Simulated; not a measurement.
Values are calculated unless marked as measured or tabulated.
Q: These are the eigenvalues of the occupied orbitals of an atom or ion with whole-number occupations (Ry). Code: a radial shooting solver on a logarithmic mesh with Libxc functionals. Model: non-relativistic Kohn-Sham, LB94 model potential, spin-polarised, spherical densities, point nucleus.

| orbital | eigenvalue |
|---|---|
| 1s up | -8438.007 |
| 1s down | -8438.006 |
| 2s up | -1890.071 |
| 2s down | -1889.966 |
| 2p up | -1853.246 |
| 2p down | -1852.750 |
| 3s up | -787.7094 |
| 3s down | -786.2667 |
| 3p up | -773.1868 |
| 3p down | -771.9564 |

Which element is it, and in what charge state? The configuration may be excited. Open shells, if any, are filled with parallel spins first.

A: Z = 95, americium, charge +79: Am79+ in [Ne] 3s2 3p4. The list shows which subshells hold electrons but not how many an open one holds; the 1s level, -4219 hartree, gives Z - s = 91.9 by -(Z - s)^2/2, which with screening narrows Z to a few neighbours, and the depths of the outer levels then fix element, charge and occupations together.

Cost: the calculation behind this needed 0.1 s (wall time) on one thread (processor not recorded).
